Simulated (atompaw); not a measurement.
## Plane-wave convergence, PAW (atompaw) potential for carbon

C, PAW, made with atompaw 4.2.0.5 (LDA (PW92), scalar-relativistic). Core [He], reference 2s2 2p2. Waves: 2s (bound): rc 1.15 bohr; 2s channel at 1.55 Ry: rc 2.15 bohr; 2p (bound): rc 2.15 bohr; 2p channel at 0.2 Ry: rc 2.15 bohr. Local part: bessel scheme, radius 2.10 bohr. Core correction: smooth core density matched at 2.15 bohr. Augmentation charge: sinc compensation charge, radius 1.95 bohr; PAW radius 2.15 bohr; waves and projectors: custom rrkj vanderbiltortho.

The pseudo-atom Hamiltonian at the reference potential is diagonalised in spherical Bessel functions j_l(qr) that vanish at 20 bohr, with q² up to the cutoff. All-electron valence levels (Ry): 2s -1.0025, 2p -0.3981.

Question: How do the lowest levels (Ry) of each channel move with the cutoff, and are there ghosts?

Answer:

```json
{"cutoff (Ry)": "8", "s #1": "-0.9970", "p #1": "-0.3507", "d #1": "0.0738", "f #1": "0.1173", "Σ f·Δε (mRy)": "105.6"}
{"cutoff (Ry)": "10", "s #1": "-0.9972", "p #1": "-0.3796", "d #1": "0.0738", "f #1": "0.1173", "Σ f·Δε (mRy)": "47.5"}
{"cutoff (Ry)": "15", "s #1": "-0.9984", "p #1": "-0.3976", "d #1": "0.0738", "f #1": "0.1173", "Σ f·Δε (mRy)": "9.2"}
{"cutoff (Ry)": "18", "s #1": "-1.0003", "p #1": "-0.3979", "d #1": "0.0738", "f #1": "0.1173", "Σ f·Δε (mRy)": "4.6"}
{"cutoff (Ry)": "21", "s #1": "-1.0013", "p #1": "-0.3979", "d #1": "0.0738", "f #1": "0.1173", "Σ f·Δε (mRy)": "2.5"}
{"cutoff (Ry)": "25", "s #1": "-1.0019", "p #1": "-0.3980", "d #1": "0.0738", "f #1": "0.1173", "Σ f·Δε (mRy)": "1.2"}
{"cutoff (Ry)": "35", "s #1": "-1.0023", "p #1": "-0.3981", "d #1": "0.0738", "f #1": "0.1173", "Σ f·Δε (mRy)": "0.3"}
{"cutoff (Ry)": "40", "s #1": "-1.0023", "p #1": "-0.3981", "d #1": "0.0738", "f #1": "0.1173", "Σ f·Δε (mRy)": "0.3"}
{"cutoff (Ry)": "400", "s #1": "-1.0025", "p #1": "-0.3981", "d #1": "0.0738", "f #1": "0.1173", "Σ f·Δε (mRy)": "0.0"}
```

Result: no extra level below or beside the all-electron valence levels (s, p, d, f tested); 10 mRy is reached at 15 Ry and 1 mRy at 30 Ry.

The atompaw run behind this took 1.3 s of wall time on one thread (processor not recorded).
